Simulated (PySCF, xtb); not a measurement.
C4H10Si2, SMILES C=C[SiH2]/C=C/[SiH3]. The values are those of a single conformer.

Harmonic wavenumbers (cm⁻¹) from GFN2-xTB (xtb) at its own minimum, in rising order: 28, 37, 72, 93, 162, 202, 260, 304, 455, 492, 515, 536, 579, 672, 693, 722, 757, 775, 786, 792, 795, 807, 919, 1008, 1029, 1029, 1188, 1275, 1307, 1423, 1629, 1670, 2203, 2214, 2234, 2243, 2259, 3004, 3006, 3017, 3067, 3098.

**Question.** What does B3LYP-D3(BJ)/def2-SVP (PySCF) give at its own minimum? (The exact figures need the calculation; the answer reports its results.)

**Answer.** 48, 60, 102, 135, 165, 235, 249, 302, 495, 542, 596, 631, 679, 740, 746, 797, 826, 865, 934, 943, 944, 960, 989, 1017, 1041, 1046, 1189, 1276, 1302, 1421, 1633, 1667, 2203, 2207, 2208, 2212, 2225, 3095, 3101, 3110, 3123, 3201. Paired by order, the mean absolute difference is 51 cm⁻¹ and the zero-point energies are 70.6 and 73.3 kcal/mol.
